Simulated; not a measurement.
## MP2, SCS-MP2 and SOS-MP2 from spin components

System: C4H5 (SMILES [CH-]=CC=C), charge -1, singlet, geometry from GFN2-xTB (a gas-phase anion, which may not be bound at this level). Level: MP2/STO-3G. Sums are taken with unrounded values, so a last digit can differ.

Here is a job for the program.
Input:
```yaml
crystal:
  periodic: [false, false, false]
  atoms:
    - {symbol: C, position_ang: [0.68137789, 1.87285781, 0.01645036]}
    - {symbol: C, position_ang: [0.62598176, 0.50903898, 0.00361301]}
    - {symbol: C, position_ang: [-0.52715454, -0.34290368, -0.00222848]}
    - {symbol: C, position_ang: [-0.54674012, -1.68664814, -0.01494501]}
    - {symbol: H, position_ang: [-0.39015689, 2.28234825, 0.02242338]}
    - {symbol: H, position_ang: [1.58137865, -0.03936154, -0.00345242]}
    - {symbol: H, position_ang: [-1.49125159, 0.17262809, 0.00454190]}
    - {symbol: H, position_ang: [0.36643243, -2.26759445, -0.02223715]}
    - {symbol: H, position_ang: [-1.46719257, -2.26209020, -0.01861500]}
basis:
  gaussian:
    orbitals: STO-3G
total_charge: -1
magnetization: {spin_polarized: false}
correlation: {method: mp2}
```

It gave an SCF energy of -152.200781 Eh, a same-spin correlation energy of -0.035032 Eh and an opposite-spin one of -0.180421 Eh.

Task: Work out the MP2, SCS-MP2 (6/5 and 1/3) and SOS-MP2 (1.3 and 0) correlation and total energies.

Result: MP2: -0.180421 + (-0.035032) = -0.215453 Eh, total -152.416234 Eh, as the program printed. SCS-MP2: 1.2 × (-0.180421) + (-0.035032)/3 = -0.228183 Eh, total -152.428964 Eh. SOS-MP2: 1.3 × (-0.180421) = -0.234547 Eh, total -152.435328 Eh. Opposite spins carry 84 % of the MP2 correlation; same-spin pairs are already kept apart by exchange.
